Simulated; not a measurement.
Consider the ligand exchange at the Si–O bond: `FBO[SiH2][SiH3]` + CH₃SH → `CS[SiH2][SiH3]` + `OBF`.

Computed with an electronic-structure code on PBE0-D4/def2-TZVP structures; ΔE is electronic, products minus reactants. CBS: MP2 limit from def2 TZ/QZ plus the TZ coupled-cluster correction, frozen cores. This one scheme is used for every species. Functionals use def2-TZVPP. B3LYP here is the variant with VWN-RPA as its local correlation; programs differ in this. Each species was taken in one conformer, which may not be the lowest.

Is it downhill or uphill in electronic energy at CCSD(T)/CBS, and by how much? (An estimate is asked.)

Computed: Uphill: ΔE = +21.7 kJ/mol.

What do these levels give: B3LYP, SCS-MP2/def2-TZVPP, CCSD(T)/def2-TZVPP, MP2/def2-QZVPP, SCS-MP2/def2-QZVPP, CCSD/CBS(def2)? (An estimate is asked.)

The program gave: B3LYP 27.8, SCS-MP2/def2-TZVPP 26.3, CCSD(T)/def2-TZVPP 23.9, MP2/def2-QZVPP 18.5, SCS-MP2/def2-QZVPP 25.5, CCSD/CBS(def2) 25.5 kJ/mol.

Largest T1 diagnostic among the species: 0.013.

From PBE to PBE0 (25 % exact exchange), in def2-TZVPP and without D4, ΔE moves by +3.5 kJ/mol. In def2-TZVPP, CCSD(T) changes the Hartree–Fock value by −18.5 kJ/mol (the triples alone add −3.8 kJ/mol) and MP2 changes it by −23.3 kJ/mol.

Wall times of runs on species here (5 to 12 atoms): PBE0-D4/def2-TZVPP single point (4 runs), 0.35 to 3.6 s each; CCSD(T)/def2-TZVPP single point (4 runs), 1.4 s to 2.5 min each. They ran on 2 to 4 threads of Arm Neoverse V1 or Intel Xeon 6975P-C (where recorded). Some hosts were shared with other jobs. The program was a development build.
